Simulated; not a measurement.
Nudged elastic band run: C2H6BCl

Input file:

```yaml
crystal:
  periodic: [false, false, false]
  atoms:
    - { symbol: C, position_ang: [-0.9281, 0.785657, -0.045743] }
    - { symbol: C, position_ang: [0.049864, -0.211878, 0.55699] }
    - { symbol: B, position_ang: [1.15054, -0.842153, -0.346297] }
    - { symbol: Cl, position_ang: [1.298804, -0.448864, -2.051089] }
    - { symbol: H, position_ang: [-1.496043, 0.338377, -0.875644] }
    - { symbol: H, position_ang: [-1.653368, 1.148316, 0.698176] }
    - { symbol: H, position_ang: [-0.404104, 1.662309, -0.456094] }
    - { symbol: H, position_ang: [-0.479574, -1.072352, 1.014432] }
    - { symbol: H, position_ang: [0.590838, 0.222458, 1.422081] }
    - { symbol: H, position_ang: [1.954343, -1.633171, 0.086087] }
basis:
  gaussian: { orbitals: def2-SVP }
hamiltonian:
  xc: pbe0
neb:
  order_check: false
  images: 5
  f_tol: 0.05
  max_iterations: 60
  final_atoms:
    - { symbol: C, position_ang: [-0.90567788, 0.81132934, -0.04537687] }
    - { symbol: C, position_ang: [0.20767723, -0.02982903, 0.56060399] }
    - { symbol: B, position_ang: [1.00652715, -1.00852815, -0.34993217] }
    - { symbol: Cl, position_ang: [0.66690527, -1.1772699, -2.06424502] }
    - { symbol: H, position_ang: [-0.52566164, 1.4597431, -0.84968455] }
    - { symbol: H, position_ang: [-1.68866805, 0.17881688, -0.49106593] }
    - { symbol: H, position_ang: [-1.38556382, 1.45718829, 0.70539868] }
    - { symbol: H, position_ang: [0.9734053, 0.60452197, 1.05196962] }
    - { symbol: H, position_ang: [-0.16439685, -0.64942633, 1.40193973] }
    - { symbol: H, position_ang: [1.8986533, -1.69784715, 0.08329153] }
  initial_path:
    images:
      - { positions_ang: [[-0.9281, 0.785657, -0.045743], [0.049864, -0.211878, 0.55699], [1.15054, -0.842153, -0.346297], [1.298804, -0.448864, -2.051089], [-1.496043, 0.338377, -0.875644], [-1.653368, 1.148316, 0.698176], [-0.404104, 1.662309, -0.456094], [-0.479574, -1.072352, 1.014432], [0.590838, 0.222458, 1.422081], [1.954343, -1.633171, 0.086087]] }
      - { positions_ang: [[-0.89234087, 0.79652588, 0.00391378], [0.01489698, -0.22654315, 0.61531711], [1.12402913, -0.8151978, -0.31505326], [1.12011081, -0.82515844, -1.98244557], [-1.4540051, 0.3881892, -0.8671215], [-1.65302752, 1.17135896, 0.73144523], [-0.33400615, 1.68510291, -0.35697045], [-0.42351949, -1.11093751, 0.56007835], [0.53210363, 0.19699632, 1.5180086], [2.04895857, -1.31163737, 0.09572671]] }
      - { positions_ang: [[-0.85658175, 0.80739477, 0.05357056], [-0.02007003, -0.24120831, 0.67364422], [1.09751826, -0.7882426, -0.28380953], [0.94141762, -1.20145287, -1.91380214], [-1.41196719, 0.43800141, -0.858599], [-1.65268703, 1.19440191, 0.76471446], [-0.26390829, 1.70789682, -0.2578469], [-0.36746498, -1.14952302, 0.10572469], [0.47336925, 0.17153463, 1.61393621], [2.14357414, -0.99010374, 0.10536643]] }
      - { positions_ang: [[-0.82082262, 0.81826365, 0.10322734], [-0.05503705, -0.25587346, 0.73197133], [1.0710074, -0.76128739, -0.25256579], [0.76272443, -1.57774731, -1.8451587], [-1.36992929, 0.48781361, -0.8500765], [-1.65234655, 1.21744487, 0.79798369], [-0.19381044, 1.73069073, -0.15872335], [-0.31141047, -1.18810854, -0.34862896], [0.41463488, 0.14607295, 1.70986381], [2.23818971, -0.66857011, 0.11500614]] }
      - { positions_ang: [[-0.84910771, 0.81595221, 0.0536926], [0.03253438, -0.18052532, 0.67484888], [1.04951398, -0.84370098, -0.28502125], [0.73078471, -1.44425484, -1.91818748], [-1.08850674, 0.81179011, -0.84994585], [-1.66445372, 0.87123554, 0.36830048], [-0.59106157, 1.63952325, 0.12931732], [0.11686145, -0.59056503, 0.11823723], [0.2216243, -0.11909348, 1.60722245], [2.12501091, -1.01166246, 0.10443461]] }
      - { positions_ang: [[-0.87739279, 0.81364078, 0.00415787], [0.1201058, -0.10517718, 0.61772644], [1.02802056, -0.92611457, -0.31747671], [0.69884499, -1.31076237, -1.99121625], [-0.80708419, 1.1357666, -0.8498152], [-1.67656088, 0.52502621, -0.06138273], [-0.98831269, 1.54835577, 0.417358], [0.54513337, 0.00697847, 0.58510342], [0.02861372, -0.3842599, 1.50458109], [2.01183211, -1.3547548, 0.09386307]] }
      - { positions_ang: [[-0.90567788, 0.81132934, -0.04537687], [0.20767723, -0.02982903, 0.56060399], [1.00652715, -1.00852815, -0.34993217], [0.66690527, -1.1772699, -2.06424502], [-0.52566164, 1.4597431, -0.84968455], [-1.68866805, 0.17881688, -0.49106593], [-1.38556382, 1.45718829, 0.70539868], [0.9734053, 0.60452197, 1.05196962], [-0.16439685, -0.64942633, 1.40193973], [1.8986533, -1.69784715, 0.08329153]] }
```

Launched with:

```bash
$ dft run input.yaml --threads 2 --pin off --max-ram 3072MiB --backend cpu --events-out ev --progress --plain --runs-dir out
```

Output, in part (warnings, iteration lines, the closing report on the highest movable image, with atoms numbered from 0):

```
NEB end point (image 0): max|allowed force component| = 7.390e-3 eV/Å (the criterion of neb.relax_end_points is 1.000e-2)
NEB end point (image 6): max|allowed force component| = 3.894e-3 eV/Å (the criterion of neb.relax_end_points is 1.000e-2)
NEB iter   1: max|band force component| = 2.387e2 eV/Å  barrier→ = 44.4437 eV  barrier← = 44.4437 eV  Δτ_max = 0.2000 Å  (178 SCF iters)
NEB iter   2: max|band force component| = 1.113e2 eV/Å  barrier→ = 22.9803 eV  barrier← = 22.9803 eV  Δτ_max = 0.2000 Å  (146 SCF iters)
NEB iter   3: max|band force component| = 5.556e1 eV/Å  barrier→ = 11.9621 eV  barrier← = 11.9621 eV  Δτ_max = 0.2000 Å  (141 SCF iters)
NEB iter   4: max|band force component| = 2.334e1 eV/Å  barrier→ = 4.9802 eV  barrier← = 4.9802 eV  Δτ_max = 0.1980 Å  (139 SCF iters)
NEB iter   5: max|band force component| = 1.146e1 eV/Å  barrier→ = 4.4159 eV  barrier← = 4.4159 eV  Δτ_max = 0.1989 Å  (140 SCF iters)
NEB iter   6: max|band force component| = 5.805e0 eV/Å  barrier→ = 4.1107 eV  barrier← = 4.1107 eV  Δτ_max = 0.1994 Å  (138 SCF iters)
NEB iter   7: max|band force component| = 3.468e0 eV/Å  barrier→ = 3.9725 eV  barrier← = 3.9725 eV  Δτ_max = 0.1845 Å  (138 SCF iters)
NEB iter   8: max|band force component| = 1.935e0 eV/Å  barrier→ = 3.8611 eV  barrier← = 3.8611 eV  Δτ_max = 0.2000 Å  (139 SCF iters)
NEB iter   9: max|band force component| = 1.548e0 eV/Å  barrier→ = 3.8080 eV  barrier← = 3.8080 eV  Δτ_max = 0.2000 Å  (141 SCF iters)
NEB iter  10: max|band force component| = 2.228e0 eV/Å  barrier→ = 3.5913 eV  barrier← = 3.5913 eV  Δτ_max = 0.1003 Å  (141 SCF iters)
NEB iter  11: max|band force component| = 1.563e0 eV/Å  barrier→ = 3.2241 eV  barrier← = 3.2241 eV  Δτ_max = 0.0964 Å  (145 SCF iters)
NEB iter  12: max|band force component| = 2.247e0 eV/Å  barrier→ = 2.6660 eV  barrier← = 2.6660 eV  Δτ_max = 0.0499 Å  (146 SCF iters)
NEB iter  13: max|band force component| = 2.260e0 eV/Å  barrier→ = 2.4044 eV  barrier← = 2.4044 eV  Δτ_max = 0.0962 Å  (140 SCF iters)
NEB iter  14: max|band force component| = 1.903e0 eV/Å  barrier→ = 2.2723 eV  barrier← = 2.2723 eV  Δτ_max = 0.1889 Å  (137 SCF iters)
NEB iter  15: max|band force component| = 5.970e-1 eV/Å  barrier→ = 2.5659 eV  barrier← = 2.5659 eV  Δτ_max = 0.0470 Å  (140 SCF iters)
NEB iter  16: max|band force component| = 1.371e0 eV/Å  barrier→ = 2.4778 eV  barrier← = 2.4778 eV  CI = image 3  Δτ_max = 0.1929 Å  (138 SCF iters)
NEB iter  17: max|band force component| = 1.960e0 eV/Å  barrier→ = 2.8439 eV  barrier← = 2.8439 eV  CI = image 3  Δτ_max = 0.1834 Å  (137 SCF iters)
NEB iter  18: max|band force component| = 1.308e0 eV/Å  barrier→ = 3.1695 eV  barrier← = 3.1695 eV  CI = image 3  Δτ_max = 0.1953 Å  (138 SCF iters)
NEB iter  19: max|band force component| = 1.599e0 eV/Å  barrier→ = 3.3753 eV  barrier← = 3.3753 eV  CI = image 3  Δτ_max = 0.1000 Å  (139 SCF iters)
NEB iter  20: max|band force component| = 2.778e-1 eV/Å  barrier→ = 3.3965 eV  barrier← = 3.3965 eV  CI = image 3  Δτ_max = 0.0736 Å  (135 SCF iters)
NEB iter  21: max|band force component| = 3.509e-1 eV/Å  barrier→ = 3.3783 eV  barrier← = 3.3783 eV  CI = image 3  Δτ_max = 0.0369 Å  (144 SCF iters)
NEB iter  22: max|band force component| = 2.969e-1 eV/Å  barrier→ = 3.3708 eV  barrier← = 3.3708 eV  CI = image 3  Δτ_max = 0.0369 Å  (148 SCF iters)
NEB iter  23: max|band force component| = 2.073e-1 eV/Å  barrier→ = 3.3636 eV  barrier← = 3.3636 eV  CI = image 3  Δτ_max = 0.0369 Å  (141 SCF iters)
NEB iter  24: max|band force component| = 1.179e-1 eV/Å  barrier→ = 3.3573 eV  barrier← = 3.3573 eV  CI = image 3  Δτ_max = 0.0737 Å  (147 SCF iters)
NEB iter  25: max|band force component| = 1.830e-1 eV/Å  barrier→ = 3.3532 eV  barrier← = 3.3532 eV  CI = image 3  Δτ_max = 0.0342 Å  (139 SCF iters)
NEB iter  26: max|band force component| = 1.239e-1 eV/Å  barrier→ = 3.3518 eV  barrier← = 3.3518 eV  CI = image 3  Δτ_max = 0.0198 Å  (149 SCF iters)
NEB iter  27: max|band force component| = 5.046e-2 eV/Å  barrier→ = 3.3512 eV  barrier← = 3.3512 eV  CI = image 3  Δτ_max = 0.0105 Å  (114 SCF iters)
NEB iter  28: max|band force component| = 3.531e-2 eV/Å  barrier→ = 3.3508 eV  barrier← = 3.3508 eV  CI = image 3  Δτ_max = 0.0167 Å  (218 SCF iters)
NEB iter  29: max|band force component| = 1.019e-1 eV/Å  barrier→ = 3.3508 eV  barrier← = 3.3508 eV  CI = image 3  Δτ_max = 0.0084 Å  (31 SCF iters)
NEB iter  30: max|band force component| = 8.988e-2 eV/Å  barrier→ = 3.3504 eV  barrier← = 3.3504 eV  CI = image 3  Δτ_max = 0.0084 Å  (112 SCF iters)
NEB iter  31: max|band force component| = 1.757e-2 eV/Å  barrier→ = 3.3503 eV  barrier← = 3.3503 eV  CI = image 3  Δτ_max = 0.0000 Å  (241 SCF iters)
Total energy: -15354.87944681 eV, -564.2814117593 hartree
Atom 0 at    -1.028580     0.996800     0.175107 Å, force     0.000487    -0.005081     0.005375 eV/Å
Atom 1 at     0.120625     0.030330     0.281192 Å, force    -0.000163     0.013481    -0.015249 eV/Å
Atom 2 at     1.122917    -1.076081    -0.185321 Å, force    -0.001127    -0.009974     0.002103 eV/Å
Atom 3 at     1.141838    -1.926359    -1.788988 Å, force     0.001079     0.003156     0.005326 eV/Å
Atom 4 at    -1.593281     0.877209    -0.760558 Å, force     0.000897     0.001804    -0.000506 eV/Å
Atom 5 at    -1.740179     0.853862     1.003665 Å, force    -0.000987    -0.001306    -0.000441 eV/Å
Atom 6 at    -0.678684     2.041473     0.213369 Å, force    -0.000524    -0.000147     0.001849 eV/Å
Atom 7 at     0.071901    -0.453812    -0.731287 Å, force    -0.001270    -0.000361     0.004036 eV/Å
Atom 8 at     0.701069     0.010048     1.195898 Å, force     0.001248    -0.002317    -0.001885 eV/Å
Atom 9 at     1.965575    -1.404770     0.599821 Å, force     0.000360     0.000746    -0.000607 eV/Å
Dipole moment:    -0.293991     0.377061     0.221767 e Å
```

The run converged. The band force fell under the threshold earlier too, but the program's further tests of the path sent the band on. Neighbouring images differ by up to 2.5 eV, so the band resolves the path poorly. A vibrational analysis at the climbing image gives one clearly imaginary mode, 1467i cm⁻¹: a first-order saddle point.

Final band:

```json
{"image": "0", "path coordinate (Å)": "0.00", "energy (eV)": "0.00"}
{"image": "1", "path coordinate (Å)": "1.13", "energy (eV)": "0.09"}
{"image": "2", "path coordinate (Å)": "2.26", "energy (eV)": "0.92"}
{"image": "3", "path coordinate (Å)": "3.39", "energy (eV)": "3.35"}
{"image": "4", "path coordinate (Å)": "4.56", "energy (eV)": "0.87"}
{"image": "5", "path coordinate (Å)": "5.74", "energy (eV)": "0.07"}
{"image": "6", "path coordinate (Å)": "6.91", "energy (eV)": "0.00"}
```

The run took 3 min on 2 threads of AMD EPYC 9R14 (Zen 4), with other jobs on the host, peak memory 0.19 GiB.
